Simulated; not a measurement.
**What each rung costs, and what it gives**

Saddle point of C$_{3}$H$_{10}$AlF, singlet (C₂H₆AlF ([CH3][Al]([CH3])[F]) + CH₄ → C₃H₉Al ([CH3][Al]([CH3])[CH3]) + HF (still joined by a long Al–F bond); bonds formed: Al1–C6, F2–H5; bonds broken: H5–C6; bonds weakened to dative contacts: Al1–F2), PBE0-D4/def2-TZVP structure:

Al1  (0.190, 0.064, -0.118)
F2  (1.214, -1.523, 0.577)
C3  (-0.008, -0.192, -2.042)
C4  (1.015, 1.651, 0.666)
H5  (0.276, -1.556, 0.957)
C6  (-1.249, -0.837, 1.043)
H7  (0.917, 0.039, -2.579)
H8  (-0.781, 0.469, -2.450)
H9  (-0.293, -1.217, -2.300)
H10  (1.253, 1.514, 1.725)
H11  (1.940, 1.927, 0.151)
H12  (0.347, 2.516, 0.597)
H13  (-2.082, -1.032, 0.362)
H14  (-1.555, -0.068, 1.759)
H15  (-1.185, -1.755, 1.653)
(Å)

Barriers are electronic and count from the start structure reached by relaxing down the imaginary mode.

Computed with an electronic-structure code (basis: as named in each row); correlated methods freeze the cores. B3LYP uses VWN-RPA correlation. Extrapolation: Hartree–Fock as exp(−7.88 √X), correlation as X^−2.97.

Times are rough, for one single point on 8 threads of a shared host (Arm Neoverse V1).

The estimate by CCSD(T) at an estimated basis limit (MP2 extrapolated from triple and quadruple zeta, plus CCSD(T) − MP2 in triple zeta) is 46.48 kcal/mol.

```csv
method,basis,time (s),barrier (kcal/mol),method less estimate
HF,STO-3G,under 1,36.17,-10.31
PBE-D4,STO-3G,under 1,19.90,-26.58
SPW92,def2-SVP,under 1,31.15,-15.33
B3LYP-D4,6-31G,under 1,47.70,1.22
PBE-D4,def2-SVP,under 1,37.67,-8.81
PBE0-D4,def2-SVP,under 1,39.73,-6.75
SPW92,def2-TZVPP,1,34.43,-12.05
PBE-D4,def2-TZVPP,2,40.70,-5.78
BLYP-D4,def2-TZVPP,2,45.82,-0.66
B3LYP-D4,def2-TZVPP,2,46.81,0.33
BHLYP-D4,def2-TZVPP,2,49.42,2.94
PBE0-D4,def2-TZVPP,2,42.53,-3.95
CAM-B3LYP-D4,def2-TZVPP,2,46.54,0.06
r2SCAN-D4,def2-TZVPP,3,43.52,-2.96
wB97M-V,def2-SVP,3,41.26,-5.22
r2SCAN0-D4,def2-TZVPP,4,44.52,-1.96
B2PLYP,def2-TZVPP,4,47.19,0.71
PBE-QIDH,def2-TZVPP,4,44.42,-2.06
RPA on PBE,def2-TZVPP,5,45.79,-0.69
wB97X-V,def2-TZVPP,6,45.55,-0.93
CCSD(T),def2-SVP,6,46.11,-0.37
B97M-V,def2-TZVPP,6,47.36,0.88
wB97M-V,def2-TZVPP,6,44.96,-1.52
MP2,def2-QZVPP,21,45.99,-0.49
CCSD(T),def2-TZVPP,210,46.00,-0.48
```

All methods are single points on the PBE0-D4 structures.

The T1 diagnostic stays at or below 0.011.

Labels in which every atom is bracketed show which atoms are joined, not bond orders.
